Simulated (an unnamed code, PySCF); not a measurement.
Molecule: BH, charge 0, multiplicity 3. SMILES: [BH]
Geometry from a B3LYP-D3(BJ)/def2-TZVP (unnamed code) optimisation:
```xyz
2

B      0.0000     0.0000    -0.1987
H      0.0000     0.0000     0.9933
```
Charge 0, spin multiplicity 3.

Property: vertical singlet-triplet gap (E(singlet) - E(triplet); the singlet is one closed-shell determinant, which may describe it poorly; each state is the SCF solution reached for its spin; for the singlet the Hartree-Fock reference is unstable and T1 is 0.014), in kcal/mol. Cores are frozen in MP2, double hybrids, RPA and coupled cluster. Open shells: UHF or UKS. Spin-orbit coupling is left out. Non-relativistic. CBS(X,Y): correlation extrapolated as X^-3; Hartree-Fock from the larger set.

```json
[
 {"level": "HF/aug-cc-pVDZ", "program": "unnamed code", "vertical singlet-triplet gap (kcal/mol)": "[?]"},
 {"level": "HF/def2-SVPD", "program": "unnamed code", "vertical singlet-triplet gap (kcal/mol)": "[?]"},
 {"level": "HF/def2-TZVPPD", "program": "unnamed code", "vertical singlet-triplet gap (kcal/mol)": "-8.1"},
 {"level": "HF/def2-QZVPPD", "program": "unnamed code", "vertical singlet-triplet gap (kcal/mol)": "-8.2"},
 {"level": "SVWN5/def2-TZVPD", "program": "unnamed code", "vertical singlet-triplet gap (kcal/mol)": "-22.0"},
 {"level": "PBE0/def2-TZVPD", "program": "unnamed code", "vertical singlet-triplet gap (kcal/mol)": "-20.1"},
 {"level": "M06-2X/def2-TZVPD", "program": "PySCF", "vertical singlet-triplet gap (kcal/mol)": "[?]"},
 {"level": "wB97X-V/def2-TZVPD", "program": "unnamed code", "vertical singlet-triplet gap (kcal/mol)": "-27.8"},
 {"level": "MP2/def2-SVPD", "program": "unnamed code", "vertical singlet-triplet gap (kcal/mol)": "-18.7"},
 {"level": "RI-MP2/aug-cc-pVTZ", "program": "unnamed code", "vertical singlet-triplet gap (kcal/mol)": "[?]"},
 {"level": "SCS-MP2/aug-cc-pVTZ", "program": "unnamed code", "vertical singlet-triplet gap (kcal/mol)": "-28.5"},
 {"level": "SCS-MP2/def2-TZVPPD", "program": "unnamed code", "vertical singlet-triplet gap (kcal/mol)": "-28.0"},
 {"level": "SCS-MP2/def2-QZVPPD", "program": "unnamed code", "vertical singlet-triplet gap (kcal/mol)": "-29.2"},
 {"level": "CCSD/aug-cc-pVDZ", "program": "unnamed code", "vertical singlet-triplet gap (kcal/mol)": "-29.1"},
 {"level": "CCSD/def2-SVPD", "program": "unnamed code", "vertical singlet-triplet gap (kcal/mol)": "-26.7"},
 {"level": "CCSD/aug-cc-pVQZ", "program": "unnamed code", "vertical singlet-triplet gap (kcal/mol)": "[?]"},
 {"level": "CCSD/def2-QZVPPD", "program": "unnamed code", "vertical singlet-triplet gap (kcal/mol)": "-29.6"},
 {"level": "CCSD(T)/aug-cc-pVDZ", "program": "unnamed code", "vertical singlet-triplet gap (kcal/mol)": "-29.4"},
 {"level": "CCSD(T)/def2-TZVPPD", "program": "unnamed code", "vertical singlet-triplet gap (kcal/mol)": "-29.8"},
 {"level": "CCSD(T)/CBS(def2-TZVPPD,def2-QZVPPD)", "program": "unnamed code", "vertical singlet-triplet gap (kcal/mol)": "-30.2"},
 {"level": "CCSD(T)/CBS(aug-cc-pVTZ,aug-cc-pVQZ)", "program": "unnamed code", "vertical singlet-triplet gap (kcal/mol)": "-30.2"}
]
```

Task: Some entries are withheld; supply them.

Result: 
- HF/aug-cc-pVDZ, vertical singlet-triplet gap (kcal/mol): -8.4
- HF/def2-SVPD, vertical singlet-triplet gap (kcal/mol): -5.9
- M06-2X/def2-TZVPD, vertical singlet-triplet gap (kcal/mol): -28.1
- RI-MP2/aug-cc-pVTZ, vertical singlet-triplet gap (kcal/mol): -22.9
- CCSD/aug-cc-pVQZ, vertical singlet-triplet gap (kcal/mol): -29.7
